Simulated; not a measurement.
Starting geometry of a relaxation: TiCl2(OH)2, start shape: square pyramidal with the centre at the apex.

```xyz
7

Ti    -0.3575    -0.2513     0.9303
O      1.7352    -0.2513    -0.0455
H      2.4783    -0.2513     0.5780
O     -0.3575     1.8414    -0.0455
H     -0.3575     1.8414    -1.0155
Cl    -2.7835    -0.2513    -0.2009
Cl    -0.3575    -2.6774    -0.2009
```
Charge 0, spin multiplicity 1.

**Question.** Describe the outcome of relaxing it with PBE0/def2-TZVP, restricted.

**Answer.** After 19 energy evaluations the energy has fallen by 197.7 kcal/mol and the intended bonds are there, in a shape that is tetrahedral. The end point (C2v): minimum.

Final distances Ti1–O2 1.768 Å, Ti1–O4 1.768 Å, Ti1–Cl6 2.199 Å, Ti1–Cl7 2.199 Å; angles at Ti1 107, 108, 110, 110, 110, 110°.

Bonds are judged by distance (1.2 times the sum of covalent radii, 1.32 for bridging hydrogen, 1.5 where pieces are held stiffly; atoms across a flat four-ring of two O, N, S or halogen bridges, and doubly bridged s-block atoms, are not joined).

The first relaxation and Hessian took very roughly 11 core-minutes.
